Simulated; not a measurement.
Results of a calculation; reference values are marked as such.
Initial-state core-level shifts of the lawrencium ion Lr2+ when its valence configuration changes from [Rn] 5f14 7s1. Code: a radial shooting solver on a logarithmic mesh with Libxc functionals. Model: scalar-relativistic Kohn-Sham, PBE, spin-polarised, spherical densities, point nucleus; open shells are filled with parallel spins first (spin-orbit coupling, left out, can overturn this in heavy ions). Shifts are changes of the shell-averaged eigenvalues in eV (positive: less bound).

| valence | 1s | 4s | 4p | 6p |
|---|---|---|---|---|
| 5f13 6d1 7s1 | -6.325 | -6.929 | -6.911 | -3.262 |
| 5f14 6d1 | +1.462 | +1.503 | +1.504 | +1.462 |
| 5f13 7s1 7p1 | -9.892 | -10.518 | -10.500 | -6.651 |
| 5f12 6d1 7s1 7p1 | -16.465 | -17.761 | -17.718 | -9.762 |
| 5f12 6d1 7s2 | -14.765 | -16.072 | -16.029 | -8.178 |
| 5f14 6d0.5 7s0.5 | +0.744 | +0.764 | +0.765 | +0.740 |
| 5f13 7s0.5 7p1.5 | -10.795 | -11.410 | -11.392 | -7.501 |
| 5f14 7s0.5 7p0.5 | -0.946 | -0.935 | -0.935 | -0.912 |
| 5f13 7s2 | -8.135 | -8.777 | -8.759 | -4.997 |

Timing: 10 timed runs behind this took 0.47 to 0.54 s of wall time each (median 0.5 s), on one thread (processor not recorded).
